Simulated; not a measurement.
All-electron atom: Gd in [Xe] 4f7 5d2 6s1 (not the ground configuration). Method: scalar-relativistic Kohn-Sham, PBE, spin-unpolarised, spherical densities, point nucleus; computed with a radial shooting solver on a logarithmic mesh with Libxc functionals.

Local quantities along the radius. ELF = 1/(1 + alpha^2) is the electron localisation function; alpha = (tau - tau_W)/tau_unif compares the Pauli kinetic energy density with that of the uniform gas; 4 pi r^2 rho is in e/bohr. tau is taken from the large components.

| r (bohr) | ELF | alpha | 4 pi r^2 rho |
|---|---|---|---|
| 0.001981 | 0.999 | 0.02695 | 12.20 |
| 0.002706 | 0.999 | 0.03057 | 19.28 |
| 0.003697 | 0.999 | 0.03682 | 29.46 |
| 0.005011 | 0.998 | 0.04750 | 42.59 |
| 0.006845 | 0.995 | 0.06796 | 58.46 |
| 0.009352 | 0.988 | 0.1101 | 73.86 |
| 0.01278 | 0.959 | 0.2074 | 83.92 |
| 0.01731 | 0.836 | 0.4428 | 84.54 |
| 0.02365 | 0.511 | 0.9786 | 78.00 |
| 0.03232 | 0.326 | 1.438 | 76.39 |
| 0.0438 | 0.489 | 1.023 | 90.87 |
| 0.05983 | 0.725 | 0.6166 | 111.1 |
| 0.08174 | 0.671 | 0.6996 | 107.5 |
| 0.1117 | 0.365 | 1.320 | 87.09 |
| 0.1513 | 0.480 | 1.040 | 91.76 |
| 0.2068 | 0.742 | 0.5902 | 97.83 |
| 0.2825 | 0.479 | 1.043 | 61.14 |
| 0.3859 | 0.277 | 1.615 | 41.96 |
| 0.523 | 0.708 | 0.6424 | 49.83 |
| 0.7145 | 0.589 | 0.8350 | 33.62 |
| 0.9761 | 0.301 | 1.525 | 16.05 |
| 1.333 | 0.538 | 0.9263 | 10.52 |
| 1.807 | 0.565 | 0.8767 | 5.720 |
| 2.469 | 0.207 | 1.956 | 2.075 |
| 3.373 | 0.132 | 2.570 | 0.8741 |
| 4.571 | 0.210 | 1.941 | 0.4459 |
| 6.245 | 0.107 | 2.891 | 0.1476 |
| 8.532 | 0.012 | 8.992 | 0.02574 |
| 11.66 | 0.000 | 52.70 | 0.002053 |

On this mesh the ELF has minima near r = 0.032, 0.13, 0.33, 0.98, 2.9 bohr, which separate the shells, and maxima near 0.070 (0.74), 0.21 (0.74), 0.61 (0.71), 1.6 (0.62), 4.6 (0.21).

The calculation behind this needed 0.21 s of wall time on one thread (processor not recorded).
